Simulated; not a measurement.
The structure below was handed to an optimiser as a first guess. H3O3Si (intended: SMILES O[Si](O)O), torsions set: O1-Si2-O3-H6 = 90 deg, O1-Si2-O4-H7 = 90 deg.

```xyz
7

O     -0.8149    -1.0699    -0.7063
Si    -0.1058    -0.2762     0.5310
O     -0.1896     1.3165     0.1160
O      1.4186    -0.8134     0.6897
H     -1.4879    -0.6173    -1.2107
H     -0.9441     1.8374     0.3757
H      2.1236    -0.3770     0.2047
```
Charge 0, spin multiplicity 2.

### Question
What does the optimisation end at, by PBE0/def2-TZVP, unrestricted?

### Answer
After 29 energy evaluations the energy has fallen by 15.09 kJ/mol and the intended bonds are there. The end point (C1): minimum. The set torsions now read 170, 10°.

Final geometry:
Bonds (Å): O1–Si2 1.642, O1–H5 0.959, Si2–O3 1.648, Si2–O4 1.638, O3–H6 0.959, O4–H7 0.961; angles (°): Si2–O1–H5 116.6, O1–Si2–O3 106.2, O1–Si2–O4 106.2, O3–Si2–O4 114.1, Si2–O3–H6 117.0, Si2–O4–H7 116.2.

Another start of this set ends 1.31 kJ/mol lower at this level (same bonds; that end against this one: another conformation, H–O–Si–O torsions 61/178° against 10/39/73/106/161/170°; C3). At the end point <S²> = 0.75. Bonds are judged by distance (1.2 times the sum of covalent radii, 1.32 for bridging hydrogen, 1.5 where pieces are held stiffly; atoms across a flat four-ring of two O, N, S or halogen bridges, and doubly bridged s-block atoms, are not joined).
